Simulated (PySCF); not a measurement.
Consider `[SiH2]c1ccccc1` (C6H7Si•, doublet). Atom numbers as in the mapped SMILES `[SiH2:1][c:2]1[cH:3][cH:4][cH:5][cH:6][cH:7]1`. These are map numbers, not IUPAC locants.

Level of theory: ωB97X-D3(BJ)/ma-def2-TZVP single points in PySCF, grid level 2; every species was optimised with PBE0-D3(BJ)/ma-def2-SVP. Zero-point and thermal terms (298.15 K, 1 bar) come from unscaled GFN2-xTB harmonic frequencies, with soft modes damped to free rotors in the entropy. These were taken at the GFN2-xTB minima.

What are the vertical and the adiabatic electron affinity for forming the singlet anion?

0.95 eV vertical and 1.44 eV adiabatic, the latter with zero-point energy.

What reduction potential follows in acetonitrile (IEF-PCM), given that Fc+/Fc comes at 4.54 V absolute with this functional and basis?

In the gas phase −ΔG of reduction is 1.409 eV, and solvation is -10.4 kJ/mol for the parent and -219.1 kJ/mol for the product, so the absolute potential is 3.57 V, or -0.97 V against Fc+/Fc. Fc+/Fc in acetonitrile, 4.54 V, is ωB97X-D3(BJ)/ma-def2-TZVP on PBE0-D3(BJ)/def2-SVP structures with GFN2-xTB thermal terms. Benchmark calculations put it near 5.0 V in acetonitrile and DMSO, so it is about 0.5 V low, and the value against it can read up to that much too high. The solvent is electrostatics only, on gas-phase structures; the absolute scale refers to an electron at rest in vacuum.

The PySCF run behind this (14 atoms in its input) took 12 min on one thread of Arm Neoverse V1, with a peak memory of 1.2 GiB. The host was shared with other jobs, which can slow a run.
